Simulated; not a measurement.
The gradient vanishes at this geometry of [Al(Me)(OH)]+.

```xyz
7

Al     0.0847    -0.5268     0.3697
C     -0.1644     1.0151    -0.7130
H     -0.9099     1.6686    -0.2533
H     -0.5089     0.7139    -1.7054
H      0.7818     1.5537    -0.8058
O      0.2954    -1.8261     1.2806
H      0.4213    -2.5984     1.8275
```
Charge +1, spin multiplicity 1.

Task: Is this stationary point a minimum or a saddle point for r2SCAN/def2-TZVP, unrestricted? Give the evidence from the Hessian.

Result: Minimum. Vibrational wavenumbers (cm⁻¹): 126, 126, 216, 216, 608, 727, 727, 1103, 1214, 1414, 1414, 3037 (the lowest ones). No other multiplicity that converged ends lower. At this point <S²> = 0.00.
